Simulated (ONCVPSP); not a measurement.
**At (Z = 85): excitation energies, all-electron against ONCV**

```
Element                 : At
Generator               : ONCVPSP 4.0.1
Type                    : optimised norm-conserving Vanderbilt (ONCV)
Functional              : PBE
Relativity              : scalar-relativistic
Frozen core             : [Xe] 4f14
Valence charge          : 17
Reference configuration : 5d10 6s1.75 6p5.25
Partial waves           : 6s: rc 1.55 bohr, ncon 4, nbas 7, qcut 4 1/bohr, 2 projectors, debl 2.2 Ha; 6p: rc 1.85 bohr, ncon 4, nbas 8, qcut 4 1/bohr, 2 projectors, debl 2.8 Ha; 5d: rc 1.60 bohr, ncon 3, nbas 8, qcut 9.6 1/bohr, 2 projectors, debl 1.3 Ha
Local potential         : polynomial inside 1.05 bohr (lpopt 5, dvloc0 0 Ha)
Core correction         : Teter function, fcfact 2.25, rcfact 1.25
```

In the d channel the program set the typed energies aside and used -1.471, 0.250 Ha.

Energies are relative to the spin-unpolarised reference configuration 5d10 6s1.75 6p5.25; without spin polarisation the order of configurations can differ from experiment.

```tsv
valence configuration	charge	ΔE all-electron (eV)	error AE − PS (meV)
5d10 6s2 6p5	0	-3.186	+0.3
5d10 6s2 6p3	+2	26.001	-17
5d9 6s2 6p6	0	31.560	-236
```

**Question.** What are ΔE and the potential's error for 5d10 6s2 6p4?

**Answer.** ΔE = 7.298 eV all-electron; the error (AE − PS) is -5.9 meV.

Note: ghosts flagged at negative energy: s at -158.3 eV, p at -66.8 eV; GHOST(+) flagged for s at 210.9 eV. A true bound ghost makes a file unfit for plane-wave use.

Time and hardware: the ONCVPSP run behind this needed 4.3 s on one thread (processor not recorded).
